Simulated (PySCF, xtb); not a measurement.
Al2(mu-OMe)2(H)4 (C2H10Al2O2), SMILES C[O][AlH2].C[O][AlH2] (of the two monomers; the molecule is their bridged dimer), neutral, multiplicity 1.

Harmonic wavenumbers (cm⁻¹) from GFN2-xTB in xtb at its own minimum, in rising order: 49, 53, 72, 116, 133, 187, 202, 253, 345, 355, 367, 402, 419, 451, 482, 513, 584, 683, 775, 805, 1063, 1088, 1138, 1139, 1140, 1141, 1412, 1412, 1474, 1474, 1478, 1479, 1784, 1789, 1791, 1797, 2973, 2977, 2978, 2979, 2986, 2987.

Q: What does PBE-D3(BJ)/def2-SVP run with PySCF give at its own minimum? (Estimate from the structure and the level; the computed values follow.)

A: 61, 68, 70, 121, 147, 166, 208, 326, 395, 434, 436, 461, 496, 515, 579, 616, 664, 723, 752, 773, 1079, 1119, 1140, 1141, 1164, 1165, 1419, 1420, 1423, 1424, 1427, 1427, 1863, 1866, 1869, 1873, 2951, 2952, 3048, 3048, 3048, 3048. Paired by order, the mean absolute difference is 44 cm⁻¹ and the zero-point energies are 68.2 and 69.9 kcal/mol.
